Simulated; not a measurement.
**C2H8GaN: which of these isomers lies lowest?**

2 of its isomers, all singlets with charge 0: A = `C[N](C)[GaH2]`; B = `[CH3][Ga]([CH3])[NH2]`.

Shapes, held fixed at every level: PBE0-D4/def2-TZVP. Programs: an electronic-structure code.

A:

```xyz
12

C    -0.1585    1.3127   -0.4632
N    -0.0288   -0.0562   -0.0359
C     0.7326   -0.1933    1.1784
Ga   -0.7510   -1.4643   -0.9357
H    -0.7404    1.3772   -1.3847
H    -0.6615    1.9275    0.2977
H     0.8232    1.7721   -0.6506
H     0.2684    0.3562    2.0106
H     1.7530    0.2007    1.0622
H     0.8095   -1.2424    1.4709
H    -1.5440   -1.1147   -2.2345
H    -0.5024   -2.8754   -0.3152
```

B:

```xyz
12

C    -0.4966    1.7951   -0.3831
Ga   -0.0788   -0.0979   -0.0520
C     1.4423   -0.7830    0.9894
N    -1.2068   -1.3332   -0.7791
H    -1.3899    1.9103   -0.9990
H    -0.6593    2.3233    0.5599
H     0.3361    2.2901   -0.8892
H     1.4143   -0.3972    2.0116
H     1.4434   -1.8733    1.0341
H     2.3877   -0.4567    0.5484
H    -2.0172   -1.1049   -1.3294
H    -1.0982   -2.3280   -0.6775
```

Electronic energies in kJ/mol, without zero-point or thermal terms.

| level | kind | B − A |
| --- | --- | --- |
| HF/def2-SVP | Hartree–Fock | -99.7 |
| HF/def2-TZVPP | Hartree–Fock | -123.2 |
| SPW92/def2-TZVPP | LDA | -110.7 |
| r2SCAN-D4/def2-TZVPP | meta-GGA | -130.0 |
| PBE0-D4/def2-TZVPP | global hybrid | -126.8 |
| MP2/def2-SVP | perturbation theory | -106.3 |
| CCSD(T)/def2-SVP | coupled cluster or CI | -94.1 |
| CCSD(T)/def2-TZVPP | coupled cluster or CI | -131.8 |

The highest level, CCSD(T)/def2-TZVPP, puts B lowest of these. All levels agree on that. The B − A difference spans -131.8 to -94.1 kJ/mol over the levels. Relativity is left out for Ga. Outer-core shells of Ga are correlated, in sets that cover them unevenly.

Cost: 12 timed runs behind this (inputs of 12 atoms) needed 1.6 s to 3.8 min of wall time each (median 6.8 s), on 4 threads of Arm Neoverse V1 (where recorded). Among them: PBE0-D4/def2-TZVPP single point (2 runs), 3.1 to 3.2 s each; r2SCAN-D4/def2-TZVPP single point (2 runs), 5.5 s each; CCSD(T)/def2-SVP single point (2 runs), 8 to 8.5 s each; PBE0-D4/def2-TZVP vibrational analysis (2 runs), 2.8 to 3 min each; CCSD(T)/def2-TZVPP single point (2 runs), 3.2 to 3.8 min each. This isn't a like-for-like benchmark. Some hosts were shared with other jobs. The program was a development build.
